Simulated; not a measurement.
A nudged elastic band was laid between two geometries of FH + H2O + H5NSn (12 atoms, charge 0, multiplicity 1).

These are results of RKS BHLYP-D4/def2-SVP, not measurements.

```
movable images  : 7
climbing image  : yes
spring          : 5.0 eV/Å²
optimiser       : quadratic models (default)
start path      : through a guess of the saddle point
force threshold : 0.03 eV/Å
iteration limit : 39
end points      : relaxed
```

First end point:

```xyz
12
Properties=species:S:1:pos:R:3
Sn -1.017 0.845 0.697
N -0.040 -1.008 0.739
H -2.259 0.824 -0.459
H -1.733 0.889 2.263
H 0.117 2.094 0.584
H 1.232 0.242 -1.369
O 0.376 0.532 -1.715
H 1.424 -0.782 0.282
F 2.252 -0.536 -0.180
H -0.161 -1.481 1.626
H -0.410 -1.624 0.026
H 0.219 0.004 -2.494
```

Last end point:

```xyz
12
Properties=species:S:1:pos:R:3
Sn -1.052 0.964 0.199
N 0.364 -1.010 1.036
H -1.856 2.186 -0.742
H -2.293 -0.013 0.837
H -0.033 1.798 1.278
H 1.346 -0.270 -1.302
O -0.095 0.172 -1.416
H 1.239 -0.988 0.515
F 2.220 -0.561 -1.037
H 0.577 -0.992 2.025
H -0.076 -1.899 0.835
H -0.341 0.611 -2.228
```

**Question.** What changes between the two ends?

**Answer.** Bonds broken: H6–O7, H8–F9. Bonds formed: Sn1–O7, N2–H8, H6–F9. FH + H2O + H5NSn becomes FH + H7NOSn.

**Question.** Give the energies along the band, and the barrier.

**Answer.** It converged. The highest image is number 4 of 0 to 8, 25.7 kJ/mol above the first end and 52.9 kJ/mol above the last; the last end lies 27.2 kJ/mol below the first. A vibrational analysis at the climbing image gives one clearly imaginary mode, 264i cm⁻¹: a first-order saddle point. The orbitals stay closed-shell, which can raise the energy where a bond breaks towards radicals; this wasn't checked here.

```json
{"image": "0", "path coordinate (Å)": "0.00", "energy (kJ/mol)": "0.0", "H6–O7 (Å)": "0.97", "H8–F9 (Å)": "0.98", "Sn1–O7 (Å)": "2.80"}
{"image": "1", "path coordinate (Å)": "0.42", "energy (kJ/mol)": "0.4", "H6–O7 (Å)": "0.97", "H8–F9 (Å)": "0.98", "Sn1–O7 (Å)": "2.77"}
{"image": "2", "path coordinate (Å)": "0.84", "energy (kJ/mol)": "1.5", "H6–O7 (Å)": "0.97", "H8–F9 (Å)": "0.98", "Sn1–O7 (Å)": "2.72"}
{"image": "3", "path coordinate (Å)": "1.26", "energy (kJ/mol)": "11.3", "H6–O7 (Å)": "0.99", "H8–F9 (Å)": "1.05", "Sn1–O7 (Å)": "2.49"}
{"image": "4", "path coordinate (Å)": "1.68", "energy (kJ/mol)": "25.7", "H6–O7 (Å)": "1.10", "H8–F9 (Å)": "1.40", "Sn1–O7 (Å)": "2.30"}
{"image": "5", "path coordinate (Å)": "2.40", "energy (kJ/mol)": "8.5", "H6–O7 (Å)": "1.40", "H8–F9 (Å)": "1.73", "Sn1–O7 (Å)": "2.11"}
{"image": "6", "path coordinate (Å)": "3.12", "energy (kJ/mol)": "-7.7", "H6–O7 (Å)": "1.49", "H8–F9 (Å)": "1.84", "Sn1–O7 (Å)": "2.07"}
{"image": "7", "path coordinate (Å)": "3.83", "energy (kJ/mol)": "-22.4", "H6–O7 (Å)": "1.52", "H8–F9 (Å)": "1.89", "Sn1–O7 (Å)": "2.05"}
{"image": "8", "path coordinate (Å)": "4.55", "energy (kJ/mol)": "-27.2", "H6–O7 (Å)": "1.51", "H8–F9 (Å)": "1.89", "Sn1–O7 (Å)": "2.04"}
```

**Question.** What is the geometry of the highest image?

**Answer.** 
```xyz
12
Properties=species:S:1:pos:R:3
Sn -0.933 0.904 0.418
N 0.108 -1.023 0.769
H -2.175 0.888 -0.751
H -1.803 0.628 1.909
H 0.056 2.243 0.724
H 1.300 0.064 -1.177
O 0.409 0.653 -1.429
H 1.063 -0.995 0.244
F 2.115 -0.696 -0.633
H 0.243 -1.188 1.759
H -0.423 -1.808 0.412
H 0.038 0.331 -2.247
```

**Question.** What are the harmonic wavenumbers there?

**Answer.** 264i, 42, 181, 229, 321, 358, 394, 441, 506, 540, 608, 680, 710, 785, 826, 854, 920, 1238, 1469, 1514, 1682, 1724, 1766, 1836, 1974, 2029, 2475, 3617, 3695, 4018 cm⁻¹.

Time of the run: 10 min on 2 threads of Intel(R) Xeon(R) Platinum 8259CL CPU @ 2.50GHz (Skylake/Cascade Lake), on a shared host, peak memory 0.27 GiB.
